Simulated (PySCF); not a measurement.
PySCF input for B(Cl)(Me)(OSiH3) (CH₆BClOSi), SMILES CB(Cl)O[SiH3], CAM-B3LYP/def2-TZVP. Coordinates come from a r2SCAN-D4/def2-SVP optimisation. The structure was generated by enumeration, and PubChem lists no compound with its InChIKey, so it may never have been made. Other conformers were not sampled.

```python
import numpy as np
from pyscf import gto, scf, dft, lo
from pyscf.data import radii
from pyscf.prop.polarizability import rks as pol

mol = gto.M(
    atom='''
    B    -0.04216748    0.46826772    0.40788825
    Cl    0.95768205    1.94482786    0.28154049
    C    -1.05835009    0.35403494    1.59605634
    H    -1.63971966   -0.57987729    1.60290806
    H    -1.76050822    1.20424809    1.57364366
    H    -0.52292078    0.44044387    2.55652190
    O     0.15417272   -0.46240480   -0.54828620
    Si   -0.38742726   -1.97568444   -1.01840208
    H    -1.47665037   -2.45562683   -0.11821355
    H     0.76568346   -2.91313447   -0.96135953
    H    -0.89494168   -1.86485482   -2.41154958
    ''',
    basis='def2-TZVP',
    charge=0,
    spin=0,
    max_memory=1600,
    verbose=4,
)
mf = dft.RKS(mol, xc='cam-b3lyp').density_fit(auxbasis='def2-universal-jkfit')
mf.grids.level = 3
mf.conv_tol = 1e-10
mf.max_cycle = 100
mf.kernel()
mf.analyze()

# [left out here: the lines that compute and print the populations, bond orders and multipoles]
```

Program output:

```
PySCF version 2.14.0

[INPUT] verbose = 4
[INPUT] num. atoms = 11
[INPUT] num. electrons = 56
[INPUT] charge = 0
[INPUT] spin (= nelec alpha-beta = 2S) = 0
[INPUT] symmetry False subgroup None
[INPUT] Mole.unit = angstrom
[INPUT] Symbol           X                Y                Z      unit          X                Y                Z       unit  Magmom
[INPUT]  1 B     -0.042167480000   0.468267720000   0.407888250000 AA   -0.079684988563   0.884897743775   0.770797081928 Bohr   0.0
[INPUT]  2 Cl     0.957682050000   1.944827860000   0.281540490000 AA    1.809756788912   3.675192014824   0.532034419076 Bohr   0.0
[INPUT]  3 C     -1.058350090000   0.354034940000   1.596056340000 AA   -1.999991814009   0.669029075127   3.016109361976 Bohr   0.0
[INPUT]  4 H     -1.639719660000  -0.579877290000   1.602908060000 AA   -3.098621078465  -1.095809263955   3.029057236258 Bohr   0.0
[INPUT]  5 H     -1.760508220000   1.204248090000   1.573643660000 AA   -3.326878375846   2.275699076131   2.973755535058 Bohr   0.0
[INPUT]  6 H     -0.522920780000   0.440443870000   2.556521900000 AA   -0.988177059044   0.832318287544   4.831126222453 Bohr   0.0
[INPUT]  7 O      0.154172720000  -0.462404800000  -0.548286200000 AA    0.291344216679  -0.873818430684  -1.036110755879 Bohr   0.0
[INPUT]  8 Si    -0.387427260000  -1.975684440000  -1.018402080000 AA   -0.732131414591  -3.733502500165  -1.924501015887 Bohr   0.0
[INPUT]  9 H     -1.476650370000  -2.455626830000  -0.118213550000 AA   -2.790464781038  -4.640462172834  -0.223391233713 Bohr   0.0
[INPUT] 10 H      0.765683460000  -2.913134470000  -0.961359530000 AA    1.446932037509  -5.505026312330  -1.816706218941 Bohr   0.0
[INPUT] 11 H     -0.894941680000  -1.864854820000  -2.411549580000 AA   -1.691194672658  -3.524064871875  -4.557168242010 Bohr   0.0

nuclear repulsion = 258.888647145617
number of shells = 83
number of NR pGTOs = 312
number of NR cGTOs = 203
basis = def2-TZVP
ecp = {}


[settings echo left out]
init E= -891.910946178036
  HOMO = -0.369101004138581  LUMO = -0.0240679531070194  gap/eV = 9.38883
cycle= 1 E= -891.5526062672  delta_E= 0.358  |g|= 0.751  |ddm|= 2.36
  HOMO = -0.273990054010528  LUMO = 0.0330856407867556  gap/eV = 8.35596
cycle= 2 E= -891.486875321582  delta_E= 0.0657  |g|= 1.01  |ddm|= 0.842
  HOMO = -0.356393120523383  LUMO = 0.0259309703039745  gap/eV = 10.40357
cycle= 3 E= -891.657322421186  delta_E= -0.17  |g|= 0.0956  |ddm|= 0.474
  HOMO = -0.372413201202035  LUMO = 0.032404886774799  gap/eV = 11.01566
cycle= 4 E= -891.659142654352  delta_E= -0.00182  |g|= 0.0338  |ddm|= 0.0847
  HOMO = -0.369987952769394  LUMO = 0.0321948764915381  gap/eV = 10.94395
cycle= 5 E= -891.659380284814  delta_E= -0.000238  |g|= 0.0046  |ddm|= 0.025
  HOMO = -0.369410241495651  LUMO = 0.0318737536950227  gap/eV = 10.91949
cycle= 6 E= -891.659385214902  delta_E= -4.93e-06  |g|= 0.00167  |ddm|= 0.00516
  HOMO = -0.369544697561356  LUMO = 0.0318895465578244  gap/eV = 10.92358
cycle= 7 E= -891.659385896839  delta_E= -6.82e-07  |g|= 0.000323  |ddm|= 0.00156
  HOMO = -0.369530214408648  LUMO = 0.031902482571912  gap/eV = 10.92354
cycle= 8 E= -891.659385930903  delta_E= -3.41e-08  |g|= 0.000129  |ddm|= 0.00043
  HOMO = -0.369532379589408  LUMO = 0.0318953077590685  gap/eV = 10.92340
cycle= 9 E= -891.659385935307  delta_E= -4.4e-09  |g|= 2.88e-05  |ddm|= 0.00012
  HOMO = -0.369535950047747  LUMO = 0.0318958304324468  gap/eV = 10.92352
cycle= 10 E= -891.65938593558  delta_E= -2.73e-10  |g|= 8.83e-06  |ddm|= 4.21e-05
  HOMO = -0.369534189592463  LUMO = 0.0318959118743582  gap/eV = 10.92347
cycle= 11 E= -891.659385935596  delta_E= -1.59e-11  |g|= 2.21e-06  |ddm|= 9.62e-06
  HOMO = -0.369534654941253  LUMO = 0.0318958390656139  gap/eV = 10.92348
Extra cycle  E= -891.659385935596  delta_E= 2.27e-13  |g|= 2.6e-06  |ddm|= 2.92e-06
converged SCF energy = -891.659385935596
**** SCF Summaries ****
Total Energy =                        -891.659385935595765
Nuclear Repulsion Energy =             258.888647145616915
One-electron Energy =                -1743.980728435937408
Two-electron Energy =                  593.432695354724729
Two-electron Coulomb Energy =          662.986690466290952
DFT Exchange-Correlation Energy =      -69.553995111566280
HOMO-LUMO gap [eV] =                    10.923480132620146
**** MO energy ****
MO #1   energy= -101.574334526609  occ= 2
MO #2   energy= -66.2229821984833  occ= 2
MO #3   energy= -19.2250684484498  occ= 2
MO #4   energy= -10.2322464002319  occ= 2
MO #5   energy= -9.50974417368164  occ= 2
MO #6   energy= -7.26957769942508  occ= 2
MO #7   energy= -7.2655093061686   occ= 2
MO #8   energy= -7.26398323120212  occ= 2
MO #9   energy= -6.89485737345203  occ= 2
MO #10  energy= -5.38321866366557  occ= 2
MO #11  energy= -3.74320406777754  occ= 2
MO #12  energy= -3.74073977555879  occ= 2
MO #13  energy= -3.74059625377298  occ= 2
MO #14  energy= -1.11016840566861  occ= 2
MO #15  energy= -0.902980591814234 occ= 2
[...]
pop of  1 Cl 5s           0.00019
pop of  1 Cl 2px          1.99991
pop of  1 Cl 2py          1.99990
pop of  1 Cl 2pz          1.99992
pop of  1 Cl 3px          1.76120
pop of  1 Cl 3py          1.61689
pop of  1 Cl 3pz          1.92041
pop of  1 Cl 4px          0.00197
pop of  1 Cl 4py          0.00288
pop of  1 Cl 4pz          0.00230
pop of  1 Cl 5px          0.00011
pop of  1 Cl 5py          0.00016
pop of  1 Cl 5pz          0.00007
pop of  1 Cl 6px          0.00009
pop of  1 Cl 6py          0.00009
pop of  1 Cl 6pz          0.00017
pop of  1 Cl 3dxy         0.00732
pop of  1 Cl 3dyz         0.00137
pop of  1 Cl 3dz^2        0.00294
pop of  1 Cl 3dxz         0.00061
pop of  1 Cl 3dx2-y2      0.00300
pop of  1 Cl 4dxy         0.00007
pop of  1 Cl 4dyz         0.00023
pop of  1 Cl 4dz^2        0.00003
pop of  1 Cl 4dxz         0.00010
pop of  1 Cl 4dx2-y2      0.00019
pop of  1 Cl 4f-3         0.00019
pop of  1 Cl 4f-2         0.00010
pop of  1 Cl 4f-1         0.00023
pop of  1 Cl 4f+0         0.00008
pop of  1 Cl 4f+1         0.00011
pop of  1 Cl 4f+2         0.00004
pop of  1 Cl 4f+3         0.00046
pop of  2 C 1s            1.99988
pop of  2 C 2s            1.02489
pop of  2 C 3s            0.00193
pop of  2 C 4s            0.00101
pop of  2 C 5s            0.00004
pop of  2 C 2px           1.14565
pop of  2 C 2py           1.12334
pop of  2 C 2pz           1.16359
pop of  2 C 3px           0.00197
pop of  2 C 3py           0.00263
pop of  2 C 3pz           0.00151
pop of  2 C 4px           0.00027
pop of  2 C 4py           0.00024
pop of  2 C 4pz           0.00026
pop of  2 C 3dxy          0.00126
pop of  2 C 3dyz          0.00029
pop of  2 C 3dz^2         0.00071
pop of  2 C 3dxz          0.00108
pop of  2 C 3dx2-y2       0.00067
pop of  2 C 4dxy          0.00046
pop of  2 C 4dyz          0.00014
pop of  2 C 4dz^2         0.00037
pop of  2 C 4dxz          0.00017
pop of  2 C 4dx2-y2       0.00005
pop of  2 C 4f-3          0.00006
pop of  2 C 4f-2          0.00002
pop of  2 C 4f-1          0.00005
pop of  2 C 4f+0          0.00007
pop of  2 C 4f+1          0.00123
pop of  2 C 4f+2          0.00003
pop of  2 C 4f+3          0.00083
pop of  3 H 1s            0.87552
pop of  3 H 2s            0.00303
pop of  3 H 3s            0.00205
pop of  3 H 2px           0.00026
pop of  3 H 2py           0.00049
pop of  3 H 2pz           0.00004
pop of  4 H 1s            0.85367
pop of  4 H 2s            0.00363
pop of  4 H 3s            0.00224
pop of  4 H 2px           0.00030
pop of  4 H 2py           0.00038
pop of  4 H 2pz           0.00006
pop of  5 H 1s            0.85361
pop of  5 H 2s            0.00363
pop of  5 H 3s            0.00223
pop of  5 H 2px           0.00015
pop of  5 H 2py           0.00003
pop of  5 H 2pz           0.00057
pop of  6 O 1s            1.99995
pop of  6 O 2s            1.53194
pop of  6 O 3s            0.00192
pop of  6 O 4s            0.00082
pop of  6 O 5s            0.00008
pop of  6 O 2px           1.76039
pop of  6 O 2py           1.57084
pop of  6 O 2pz           1.69492
pop of  6 O 3px           0.00433
pop of  6 O 3py           0.00256
pop of  6 O 3pz           0.00326
pop of  6 O 4px           0.00059
pop of  6 O 4py           0.00125
pop of  6 O 4pz           0.00044
pop of  6 O 3dxy          0.00161
pop of  6 O 3dyz          0.00197
pop of  6 O 3dz^2         0.00132
pop of  6 O 3dxz          0.00084
pop of  6 O 3dx2-y2       0.00148
pop of  6 O 4dxy          0.00026
pop of  6 O 4dyz          0.00023
pop of  6 O 4dz^2         0.00015
pop of  6 O 4dxz          0.00009
pop of  6 O 4dx2-y2       0.00025
pop of  6 O 4f-3          0.00020
pop of  6 O 4f-2          0.00021
pop of  6 O 4f-1          0.00046
pop of  6 O 4f+0          0.00014
pop of  6 O 4f+1          0.00001
pop of  6 O 4f+2          0.00045
pop of  6 O 4f+3          0.00024
pop of  7 Si 1s           1.99999
pop of  7 Si 2s           1.99963
pop of  7 Si 3s           1.02314
pop of  7 Si 4s           0.00448
pop of  7 Si 5s           0.00030
pop of  7 Si 2px          1.99985
pop of  7 Si 2py          1.99983
pop of  7 Si 2pz          1.99985
pop of  7 Si 3px          0.79162
pop of  7 Si 3py          0.51451
pop of  7 Si 3pz          0.79660
pop of  7 Si 4px          0.01148
pop of  7 Si 4py          0.00968
pop of  7 Si 4pz          0.01054
pop of  7 Si 5px          0.00094
pop of  7 Si 5py          0.00188
pop of  7 Si 5pz          0.00076
pop of  7 Si 6px          0.00008
pop of  7 Si 6py          0.00015
pop of  7 Si 6pz          0.00008
pop of  7 Si 3dxy         0.01288
pop of  7 Si 3dyz         0.00772
pop of  7 Si 3dz^2        0.00949
pop of  7 Si 3dxz         0.00868
pop of  7 Si 3dx2-y2      0.00696
pop of  7 Si 4dxy         0.00267
pop of  7 Si 4dyz         0.00109
pop of  7 Si 4dz^2        0.00218
pop of  7 Si 4dxz         0.00160
pop of  7 Si 4dx2-y2      0.00118
pop of  7 Si 4f-3         0.00061
pop of  7 Si 4f-2         0.00033
pop of  7 Si 4f-1         0.00025
pop of  7 Si 4f+0         0.00056
pop of  7 Si 4f+1         0.00062
pop of  7 Si 4f+2         0.00007
pop of  7 Si 4f+3         0.00045
pop of  8 H 1s            1.10905
pop of  8 H 2s            0.00278
pop of  8 H 3s            0.00096
pop of  8 H 2px           0.00254
pop of  8 H 2py           0.00052
pop of  8 H 2pz           0.00189
pop of  9 H 1s            1.09513
pop of  9 H 2s            0.00320
pop of  9 H 3s            0.00071
pop of  9 H 2px           0.00317
pop of  9 H 2py           0.00177
pop of  9 H 2pz           0.00006
pop of  10 H 1s           1.09448
pop of  10 H 2s           0.00322
pop of  10 H 3s           0.00070
pop of  10 H 2px          0.00054
pop of  10 H 2py          0.00021
pop of  10 H 2pz          0.00425
 [note: PySCF takes these on meta-Lowdin orbitals]
 ** Mulliken atomic charges  **
charge of    0B =      0.34849
charge of    1Cl =     -0.14083
charge of    2C =     -0.47467
charge of    3H =      0.11861
charge of    4H =      0.13972
charge of    5H =      0.13979
charge of    6O =     -0.58319
charge of    7Si =      0.77725
charge of    8H =     -0.11773
charge of    9H =     -0.10404
charge of   10H =     -0.10340
Dipole moment(X, Y, Z, Debye): -1.42018, -1.91200,  0.32576
Mulliken charges [ 0.2094 -0.1771 -0.3906  0.1231  0.143   0.143  -0.2583  0.3279 -0.0471
 -0.0369 -0.0364] spin [0. 0. 0. 0. 0. 0. 0. 0. 0. 0. 0.]
lowdin charges [-1.0919  0.5171 -0.2806  0.1388  0.1574  0.1576  0.2687  0.2563 -0.0412
 -0.0411 -0.041 ] spin [0. 0. 0. 0. 0. 0. 0. 0. 0. 0. 0.]
meta_lowdin charges [ 0.3485 -0.1408 -0.4747  0.1186  0.1397  0.1398 -0.5832  0.7773 -0.1177
 -0.104  -0.1034] spin [0. 0. 0. 0. 0. 0. 0. 0. 0. 0. 0.]
IAO charges [ 0.3962 -0.14   -0.5983  0.1462  0.1689  0.1689 -0.623   0.9134 -0.1543
 -0.1393 -0.1385] spin [0. 0. 0. 0. 0. 0. 0. 0. 0. 0. 0.]
bond order B1-Cl2: Mayer 1.283, Wiberg (Lowdin) 2.046
bond order B1-C3: Mayer 1.024, Wiberg (Lowdin) 1.350
bond order Cl2-C3: Mayer -0.031, Wiberg (Lowdin) 0.108
bond order B1-H4: Mayer -0.001, Wiberg (Lowdin) 0.116
bond order C3-H4: Mayer 0.962, Wiberg (Lowdin) 0.866
bond order B1-H5: Mayer 0.024, Wiberg (Lowdin) 0.132
bond order C3-H5: Mayer 0.946, Wiberg (Lowdin) 0.850
bond order B1-H6: Mayer 0.024, Wiberg (Lowdin) 0.132
bond order C3-H6: Mayer 0.946, Wiberg (Lowdin) 0.849
bond order B1-O7: Mayer 1.303, Wiberg (Lowdin) 1.927
bond order C3-O7: Mayer -0.015, Wiberg (Lowdin) 0.102
bond order B1-Si8: Mayer 0.042, Wiberg (Lowdin) 0.254
bond order O7-Si8: Mayer 1.055, Wiberg (Lowdin) 1.397
bond order Si8-H9: Mayer 0.957, Wiberg (Lowdin) 0.955
bond order Si8-H10: Mayer 0.963, Wiberg (Lowdin) 0.966
bond order Si8-H11: Mayer 0.963, Wiberg (Lowdin) 0.966
dipole / D [-1.4202 -1.912   0.3258] traceless quadrupole (Buckingham) / D A [[-0.651  -2.0076  0.6363]
 [-2.0076 -0.5841  1.2398]
 [ 0.6363  1.2398  1.2351]]
ESP charges [ 0.5863 -0.2434 -0.5747  0.1487  0.1396  0.1384 -0.4342  0.4798 -0.0932
 -0.0733 -0.074 ]
Isotropic polarizability 65.7865043351
Polarizability anisotropy 11.850026358
 [note: in bohr^3; PySCF takes this from the diagonal elements alone. The off-diagonal ones are large in this frame (xy 6.58, xz -2.99, yz 6.35), so the rotation-invariant anisotropy is considerably larger]
```

The calculation finished and met its thresholds.
